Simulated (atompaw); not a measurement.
PBE PAW (atompaw) dataset for I, scalar-relativistic all-electron reference.

* Element: I
* Generator: atompaw 4.2.0.5
* Type: PAW
* Functional: PBE
* Relativity: scalar-relativistic
* Frozen core: [Kr]
* Valence charge: 17
* Reference configuration: 4d10 5s1.5 5p5.5
* Partial waves: 5s (bound): rc 0.90 bohr; 5s channel at -0.65 Ry: rc 2.00 bohr; 5p (bound): rc 2.00 bohr; 5p channel at 0.05 Ry: rc 2.00 bohr; 4d (bound): rc 1.00 bohr; 4d channel at -0.95 Ry: rc 1.00 bohr
* Local potential: troulliermartins scheme with l = 3 at -0.5 Ry, radius 1.65 bohr
* Core correction: smooth core density matched at 1.60 bohr
* Augmentation charge: besselshape compensation charge, radius 1.55 bohr; PAW radius 2.00 bohr; waves and projectors: custom rrkj gramschmidtortho

All-electron outer shells of the reference configuration (PBE, scalar-relativistic, ld1.x):

| shell | level (eV) | outermost node (bohr) | outermost maximum (bohr) |
| --- | --- | --- | --- |
| 4s | -181.29 | 0.37 | 0.68 |
| 4p | -128.26 | 0.37 | 0.72 |
| 4d | -50.94 | 0.35 | 0.78 |
| 5s | -17.77 | 0.88 | 1.70 |
| 5p | -7.36 | 0.96 | 2.02 |

Problem. Does this generation succeed?

Solution. No. atompaw 4.2.0.5 stopped with "atompaw: The overlap operator has at least one negative eigenvalue!": the overlap operator built from these waves and projectors is not positive definite.

The atompaw run behind this lasted 2.5 s of wall time on one thread (processor not recorded).
